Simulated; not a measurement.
Question: The mean radii <r> (bohr) of the occupied orbitals of an atom or ion are listed with their occupations. Calculated with a radial shooting solver on a logarithmic mesh with Libxc functionals: Dirac Kohn-Sham, LDA (Slater exchange, Perdew-Wang correlation), spin-unpolarised, spherical densities, finite nucleus; Fermi nuclear charge, rms radius of each element as measured or else 0.836 A^(1/3) + 0.57 fm.

| orbital | occ. | <r> |
|---|---|---|
| 1s1/2 | 2 | 0.01261 |
| 2s1/2 | 2 | 0.05206 |
| 2p1/2 | 2 | 0.04178 |
| 2p3/2 | 4 | 0.05271 |
| 3s1/2 | 2 | 0.1359 |
| 3p1/2 | 2 | 0.1271 |
| 3p3/2 | 4 | 0.1467 |
| 3d3/2 | 4 | 0.1261 |
| 3d5/2 | 6 | 0.1318 |
| 4s1/2 | 2 | 0.2938 |
| 4p1/2 | 2 | 0.2910 |
| 4p3/2 | 4 | 0.3290 |
| 4d3/2 | 4 | 0.3235 |
| 4d5/2 | 6 | 0.3346 |
| 4f5/2 | 6 | 0.3190 |
| 4f7/2 | 8 | 0.3243 |
| 5s1/2 | 2 | 0.6011 |
| 5p1/2 | 2 | 0.6206 |
| 5p3/2 | 4 | 0.7004 |
| 5d3/2 | 4 | 0.7693 |
| 5d5/2 | 6 | 0.7963 |
| 6s1/2 | 1 | 1.285 |
| 6p1/2 | 2 | 1.404 |
| 6p3/2 | 4 | 1.604 |
| 5f5/2 | 3 | 1.078 |
| 5f7/2 | 4 | 1.102 |
| 7p1/2 | 0.333333 | 3.078 |
| 7p3/2 | 0.666667 | 3.409 |

Name the element and its charge. Open shells, if any, are shared by 2j + 1.

Answer: Z = 97, berkelium, charge +4: Bk4+ in [Xe] 4f14 5d10 5f7 6s1 6p6 7p1. The 1s radius gives Z: for a bare nucleus <r> = (2 gamma + 1)/(2Z) with gamma = sqrt(1 - (Z/c)^2), 0.01244 bohr for Z = 97, and screening makes it slightly larger (0.01261 here). The occupations add up to 93, and the charge is Z minus that.

Cost: the calculation behind this needed 0.21 s of wall time on one thread of Intel Xeon Platinum 8375C. The host was shared with other jobs.
